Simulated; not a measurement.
BiF₃, singlet, geometry from GFN2-xTB (such geometries of metal compounds can be far from the true shape) (core potentials on Bi).

The input:
Input:
```yaml
crystal:
  periodic: [false, false, false]
  atoms:
    - {symbol: Bi, position_ang: [0.00283361, -0.00403046, 0.27310711]}
    - {symbol: F, position_ang: [-1.35263607, -1.00980650, -0.84069305]}
    - {symbol: F, position_ang: [-0.22186672, 1.68716206, -0.81262393]}
    - {symbol: F, position_ang: [1.54837061, -0.64018572, -0.86533751]}
basis:
  gaussian:
    orbitals: def2-SVP
hamiltonian:
  xc: cam_b3lyp
```

Predict the number of basis functions from CAM-B3LYP/def2-SVP.

68

Give the total energy at the level CAM-B3LYP/def2-SVP.

-513.8821 Eh
